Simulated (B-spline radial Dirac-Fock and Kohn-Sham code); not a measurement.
## X-ray scattering factor of Fr³⁵⁺

System: Fr³⁵⁺, 1s2 2s2 2p6 3s2 3p6 3d10 4s2 4p6 4d10 4f6.

The run's input, task.json:

```json
{"items": [{
  "Z": 87,
  "q": 35,
  "cfg": [[1, 0, 2], [2, 0, 2], [2, 1, 6], [3, 0, 2], [3, 1, 6], [3, 2, 10], [4, 0, 2], [4, 1, 6], [4, 2, 10], [4, 3, 6]],
  "A": 223,
  "rrms": 5.6951,
  "do": ["scatter"],
  "s": [0.0, 0.05, 0.1, 0.15, 0.2, 0.25, 0.3, 0.35, 0.4, 0.45, 0.5, 0.6, 0.7, 0.8, 0.9, 1.0, 1.1, 1.2, 1.4, 1.6, 1.8, 2.0, 2.5, 3.0, 3.5, 4.0, 5.0, 6.0],
  "pz": [0, 0.1, 0.15, 0.21, 0.3, 0.44, 0.64, 0.93, 1.3, 2.0, 2.8, 4.1, 6.0, 8.6, 13.0, 18.0, 26.0, 38.0, 55.0, 80.0, 120.0],
  "hv_scatter": [2000, 5000, 8047.8, 10000, 17479.3, 200000, 500000, 1000000]
}]}
```

Command: `python xray_run.py task.json out`

The computed values come from a radial B-spline solver: Dirac-Fock densities. f₀ is the Fourier transform of the spherical electron density, S the Waller-Hartree incoherent function, and s = sin θ/λ.

```tsv
s (Å⁻¹)	f₀	S
0	52.000	0.000
0.05	51.927	0.054
0.1	51.710	0.216
0.15	51.351	0.482
0.2	50.855	0.848
0.25	50.228	1.307
0.3	49.478	1.852
0.35	48.613	2.474
0.4	47.644	3.162
0.45	46.582	3.908
0.5	45.439	4.701
0.6	42.958	6.388
0.7	40.303	8.150
0.8	37.571	9.926
0.9	34.851	11.674
1	32.219	13.364
1.1	29.736	14.982
1.2	27.443	16.523
1.4	23.518	19.384
1.6	20.488	21.990
1.8	18.235	24.375
2	16.567	26.555
2.5	13.763	31.129
3	11.573	34.570
3.5	9.564	37.179
4	7.875	39.235
5	5.754	42.325
6	4.764	44.538
```

f₀ starts at the number of electrons, 52, and has fallen to half at s ≈ 1.27 Å⁻¹. The sum of ⟨r²⟩ over the electrons is 3.949 bohr².
